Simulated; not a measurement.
Values are calculated unless marked as measured or tabulated.
Q: All-electron atom: Db10+ in [Rn] 5f9. Level of theory: Dirac Kohn-Sham, BLYP, spin-unpolarised, spherical densities, finite nucleus; open shells fill j = l - 1/2 first; Fermi nuclear charge, rms radius 5.96 fm (estimated from 0.836 A^(1/3) + 0.57 fm) (a radial shooting solver on a logarithmic mesh with Libxc functionals). Some entries of the table are withheld. Estimate them.

orbital  occ.  eigenvalue (Ry)  <r^2> (bohr^2)  r(max) (bohr)
1s1/2       2        -11852.60       0.0001759       0.006218
2s1/2       2        -2345.832        0.002528        0.03911
2p1/2       2        -2278.229        0.001673        0.02654
2p3/2       4        -1721.669        0.002825        0.03734
3s1/2       2        -626.0840         0.01652         0.1116
3p1/2       2        -593.8687         0.01457         0.1021
3p3/2       4        -461.3056         0.02056         0.1232
3d3/2       4        -410.7668         0.01516        0.09369
3d5/2       6        -386.3714         0.01671        0.09903
4s1/2       2        -181.1041         0.07473         0.2470
4p1/2       2              (1)         0.07312         0.2416
4p3/2       4              (2)         0.09795         0.2809
4d3/2       4              (3)         0.09420         0.2670
4d5/2       6              (4)          0.1015         0.2776
4f5/2       6        -66.88915         0.08935         0.2293
4f7/2       8        -65.08084         0.09264         0.2338
5s1/2       2        -53.12740          0.2958         0.4968
5p1/2       2        -46.53308          0.3106         0.5040
5p3/2       4        -36.43173          0.4121         0.5792
5d3/2       4        -26.72674          0.4753         0.6047
5d5/2       6        -25.21466          0.5120         0.6268
6s1/2       2        -17.48387           1.196         0.9892
6p1/2       2              (5)           1.352          1.041
5f5/2       6              (6)          0.7332         0.6927
5f7/2       3              (7)          0.7607         0.7050
6p3/2       4              (8)           1.784          1.201
6d3/2       0         -9.66838           2.404          1.372
6d5/2       0         -9.36947           2.561          1.419
7s1/2       0         -8.33873           4.215          1.925

A: 
(1) 4p1/2 eigenvalue (Ry): -165.7571
(2) 4p3/2 eigenvalue (Ry): -128.9560
(3) 4d3/2 eigenvalue (Ry): -104.8878
(4) 4d5/2 eigenvalue (Ry): -98.56443
(5) 6p1/2 eigenvalue (Ry): -15.12515
(6) 5f5/2 eigenvalue (Ry): -13.94563
(7) 5f7/2 eigenvalue (Ry): -13.64481
(8) 6p3/2 eigenvalue (Ry): -12.79010

Timing: the run behind this needed 0.19 s of wall time on one thread (processor not recorded).
